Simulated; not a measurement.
A set of 12 reactions (group exchange), with CCSD(T)/CBS values in kJ/mol:

```tsv
reaction	ΔE
`[CH3][Ga]([F])[SiH3]` + `N[SiH3]` → `N[SiH2][Ga]([F])[SiH3]` + CH₄	-15.7
`C=CCCCCC` + `CCCCCCC` → `C=CCCCCCCCCCC` + `CC`	4.2
`CN[SiH](N)O` + SiH₄ → `CN[SiH](N)[SiH3]` + H₂O	124.8
`FCSC[SiH3]` + `BBC` → `BB(C)C[SiH3]` + `FCS`	-63.8
`[F][GeH2][CH2][SiH3]` + `[AlH2][SiH2][SiH3]` → `[AlH2][SiH]([SiH3])[SiH3]` + `[CH3][GeH2][F]`	-16.4
`OC1COB1F` + `C=C=C[SiH3]` → `OC1COB1[SiH3]` + `C=C=CF`	274.5
`Cl[Si](Cl)(Cl)[SeH]` + `[CH3][Al]([OH])[F]` → `[OH][Al]([F])[CH2][SeH]` + `Cl[SiH](Cl)Cl`	102.5
`C[Se][Ge]([CH3])([F])[Cl]` + `[F][GaH2]` → `C[Se][GaH][F]` + `[CH3][GeH]([F])[Cl]`	-46.1
`CO[SiH](O)C=O` + `CN[SiH2]O` → `CN[SiH](C)O` + `O=C[SiH](O)O`	-106.9
`BC1=CC1F` + CH₄ → `BC` + `FC1C=C1`	42.7
`FC([SiH3])[SiH2][SiH3]` + `B1C[SiH2]C1` → `[SiH3][SiH]1CBC1` + `FC[SiH2][SiH3]`	-16.5
`FC([SiH3])[SiH2][SiH3]` + `C=C(C)C(F)Cl` → `C=C(C)[SiH2][SiH3]` + `F[C@@H]([SiH3])[C@@H](F)Cl`	0.0
```

Gas-phase electronic energies from the program, PBE0-D4/def2-TZVP geometries. CCSD(T)/CBS is the MP2 limit (def2-TZVPP, def2-QZVPP) plus CCSD(T) − MP2 in def2-TZVPP, frozen cores. This one scheme is used for every species. Functionals use def2-TZVPP. For Ga, Ge, Se outer-core shells are correlated without core-valence functions, which leaves a few kJ/mol of doubt a bond. Scalar relativity is left out up to krypton. Each species was taken in one conformer, which may not be the lowest. Close contacts that the SMILES don't draw, and that count in the energies: Se···Al 2.74 Å in `[OH][Al]([F])[CH2][SeH]`.

Problem. Give the mean, mean absolute and largest difference (level minus CCSD(T)/CBS, kJ/mol) for: PBE0-D4, ωB97M-V, B2PLYP, PBE, r2SCAN, PBE0, HF/def2-TZVPP, MP2/def2-TZVPP, SCS-MP2/def2-TZVPP, CCSD/def2-TZVPP, CCSD(T)/def2-TZVPP, SCS-MP2/def2-QZVPP, HF/CBS(def2), MP2/CBS(def2). (An estimate is asked.)

Solution. Computed: 
```csv
level,mean,mean absolute,largest
PBE0-D4,-3.5,5.8,-13.6
ωB97M-V,2.1,2.4,8.3
B2PLYP,2.2,3.0,9.4
PBE,-4.3,9.1,-22.8
r2SCAN,-0.3,3.5,11.1
PBE0,-2.9,5.6,-10.0
HF/def2-TZVPP,6.3,10.2,28.4
MP2/def2-TZVPP,2.9,4.5,15.7
SCS-MP2/def2-TZVPP,3.3,4.5,12.8
CCSD/def2-TZVPP,0.4,2.8,7.0
CCSD(T)/def2-TZVPP,-0.3,2.2,-6.7
SCS-MP2/def2-QZVPP,3.5,4.1,11.0
HF/CBS(def2),6.6,10.6,29.1
MP2/CBS(def2),3.3,4.7,18.2
```

The largest T1 diagnostic in the set is 0.015, for `OC1COB1[SiH3]` (customary mark 0.02).

CCSD(T)/CBS is a level of theory with its own doubt, and the functionals carry their triple-zeta basis error, so these figures describe this set and don't rank the functionals.

Wall-clock times of runs on species here (3 to 36 atoms): PBE0-D4/def2-TZVPP single point (46 runs), 0.2 to 10 s each on 2 to 11 threads, plus one NVIDIA H100 GPU for 7 of the runs; CCSD(T)/def2-QZVPP single point (8 runs), 1.4 s to 4.8 min each on 2 to 4 threads, plus one NVIDIA H100 GPU for 3 of the runs; PBE0-D4/def2-TZVP relaxation (46 runs), 0.8 s to 2 min each on 2 to 11 threads, plus one NVIDIA H100 GPU for 7 of the runs; PBE0-D4/def2-TZVP vibrational analysis (27 runs), 0.8 s to 4.9 min each on 2 to 4 threads. They ran on various AMD EPYC, Arm Neoverse and Intel Xeon processors (where recorded). Some hosts and some GPUs were shared, so the times are rough. The program was a development build.
